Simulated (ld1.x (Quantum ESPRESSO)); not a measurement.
La: RRKJ pseudisation with Wu–Cohen, scalar-relativistic reference atom.

```
Element                 : La (Z = 57)
Generator               : ld1.x (Quantum ESPRESSO) 7.5
Type                    : norm-conserving RRKJ (Kleinman–Bylander form)
Functional              : Wu–Cohen
Relativity              : scalar-relativistic
Frozen core             : [Kr] 4d10
Valence charge          : 11
Reference configuration : 4f0 5s2 5p6 5d1 6s1.5 6p0.5
Partial waves           : 5s (bound): rc 2.35 bohr; 5p (bound): rc 2.45 bohr; 5d (bound): rc 3.35 bohr; 4f (bound, empty): rc 1.05 bohr
Local potential         : all-electron potential smoothed inside 2.95 bohr (lloc = -1)
Core correction         : a·sin(br)/r model core inside 0.55 bohr
```

Occupied shells without a wave of their own: 6p, 6s. They enter only through the test configuration that unscreens the potential, and ld1.x also counts them in the model core charge.

Task: Is a potential produced?

Result: No. ld1.x (Quantum ESPRESSO) 7.5 stopped with "run_pseudo: Errors in PS-KS equation": the pseudo-atom solver did not find the valence states with the expected number of nodes, which is the usual sign of a ghost state. Before that it printed "Warning: n=2, l=0 expected 1 nodes, found 2".

The run behind this lasted 0.52 s of wall time on one thread (processor not recorded).
